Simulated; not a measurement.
Species: Ra+. Configuration: [Rn] 7s1 (the NIST ground configuration). Calculated with a radial shooting solver on a logarithmic mesh with Libxc functionals: non-relativistic Kohn-Sham, exchange-only B88, spin-polarised, spherical densities, point nucleus; open shells are filled with parallel spins first (spin-orbit coupling, left out, can overturn this in heavy ions); relativity is left out, which matters for an element this heavy.

Normalised radial functions P(r) = r R(r), r in bohr:

```
   r/bohr * 7s up (the largest magnitude, 0.537, reaches the edge; | marks zero)
 0.003358                             |*
 0.003941                             |*
 0.004662                             | *
 0.005471                             | *
  0.00642                             | *
 0.007534                             | *
 0.008913                             | *
  0.01046                             | *
  0.01227                             | *
   0.0144                             |*
   0.0169                             |*
  0.01999                             *
  0.02346                             *
  0.02754                            *|
  0.03231                           * |
  0.03792                           * |
  0.04486                          *  |
  0.05264                          *  |
  0.06177                           * |
  0.07249                            *|
  0.08507                             |*
   0.1006                             | *
   0.1181                             |   *
   0.1386                             |   *
   0.1626                             |  *
   0.1908                             |*
   0.2258                           * |
   0.2649                        *    |
   0.3109                       *     |
   0.3648                         *   |
   0.4282                             *
   0.5065                             |   *
   0.5944                             |       *
   0.6975                             |       *
   0.8185                             |    *
   0.9605                            *|
    1.136                     *       |
    1.333                 *           |
    1.565                *            |
    1.836                   *         |
    2.172                           * |
    2.549                             |       *
    2.991                             |                *
     3.51                             |                       *
    4.119                             |                          *
    4.873                             |                         *
    5.719                             |                     *
    6.711                             |               *
    7.875                             |         *
    9.242                             |    *
    10.93                             | *
    12.83                             |*
    15.06                             *
```

7s up: eigenvalue -6.899 eV, 6 radial nodes at r = 0.0218, 0.0809, 0.200, 0.434, 0.938, 2.24 bohr, <r> = 4.80 bohr, 90 % of the charge inside 6.83 bohr.

The calculation behind this took 0.57 s of wall time on one thread (processor not recorded).
